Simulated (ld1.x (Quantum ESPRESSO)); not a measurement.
## Scattering properties, PAW potential for Lu

ld1.x (Quantum ESPRESSO) 7.5 input, shortened:

```
&input
   title='Lu', zed=71., rel=1, dft='PZ', iswitch=3,
   config='[Xe] 4f13 5d2 6s2 6p0'
 /
 &inputp
   pseudotype=3, lpaw=.true., tm=.true., lloc=-1, rcloc=1.35,
   nlcc=.true., new_core_ps=.true., rcore=0.50,
   which_augfun='BESSEL', rmatch_augfun=0.70
 /
8
6S  1  0   2.00   0.00  2.10  2.80  0.0
6S  1  0   0.00   2.45  2.10  2.80  0.0
6P  2  1   0.00   0.00  3.40  4.35  0.0
6P  2  1   0.00   2.75  3.40  4.35  0.0
5D  3  2   2.00   0.00  2.35  2.70  0.0
5D  3  2   0.00   0.25  2.35  2.70  0.0
4F  4  3  13.00   0.00  0.70  0.75  0.0
4F  4  3   0.00  -0.25  0.70  0.75  0.0
 &test
   configts(1)='4f13 5d2 6s2 6p0'
 /
```

The phase is arctan(r·u′/u) with u = r·R(r), unwrapped; energies in Ry, scanned from -3 to 5 Ry. A pole is an energy at which the radial function vanishes at the test radius. The pseudo phase is shifted by a multiple of π to meet the all-electron one at the reference energy, and phase errors are pseudo minus all-electron; the curves can meet again beyond the range given. Levels narrower than the energy grid can be missing from the lists of poles. Where the grid stepped over a known ghost or core level, its pole and its step of π were put in at the level’s energy.

Question: For each channel, where are the poles, and over which energies does the pseudopotential scatter like the atom?

Answer:

| channel | radius (bohr) | reference energy (Ry) | poles, all-electron | poles, pseudo | unbroken range about the reference energy with phases within 0.05 rad | phase error 1 Ry above the reference energy (rad) |
| --- | --- | --- | --- | --- | --- | --- |
| s | 4.68 | -0.38 | -0.15, 2.19 | -0.15, 2.19, 4.91 | below 3.6 | -0.002 |
| p | 4.68 | -0.11 | -2.57, 0.42, 2.96 | 0.41, 2.96 | -2.6 to 1.3 | -0.009 |
| d | 4.68 | -0.22 | -0.15, 1.51, 4.36 | -0.15, 1.51, 4.36 | the whole range | -0.000 |
| f | 4.68 | -1.25 | 1.31, 3.40 | 1.31, 3.40 | the whole range | +0.000 |

Note: ghost state, extra bound levels that the all-electron valence spectrum of the same l lacks: s at -167.6 eV (p not tested). A true bound ghost makes a file unfit for plane-wave use. Its overlap operator is not positive definite in a basis up to 400 Ry (lowest eigenvalue p -0.21), so the file is unfit for use: the generalised eigenproblem breaks down once the basis is large enough, and its test numbers describe a broken file.

Phases in the s channel:

```tsv
E (Ry)	all-electron	pseudo
-3.00	1.440	1.440
-2.76	1.433	1.433
-2.52	1.425	1.425
-2.28	1.416	1.416
-2.04	1.405	1.405
-1.80	1.391	1.391
-1.56	1.373	1.373
-1.32	1.346	1.346
-1.08	1.303	1.303
-0.84	1.217	1.217
-0.60	0.891	0.891
-0.36	-1.182	-1.182
-0.12	-1.594	-1.595
0.12	-1.723	-1.724
0.36	-1.844	-1.845
0.60	-2.072	-2.074
0.84	-2.918	-2.927
1.08	-4.149	-4.152
1.32	-4.465	-4.466
1.56	-4.583	-4.583
1.80	-4.647	-4.647
2.04	-4.690	-4.690
2.28	-4.725	-4.725
2.52	-4.756	-4.756
2.76	-4.790	-4.790
3.00	-4.831	-4.832
3.24	-4.893	-4.895
3.48	-5.013	-5.024
3.72	-5.397	-5.492
3.96	-6.924	-7.136
4.20	-7.517	-7.587
4.44	-7.667	-7.716
4.68	-7.734	-7.786
4.92	-7.774	-7.859
```

Timing: the run behind this needed 2.3 s of wall time on one thread (processor not recorded).
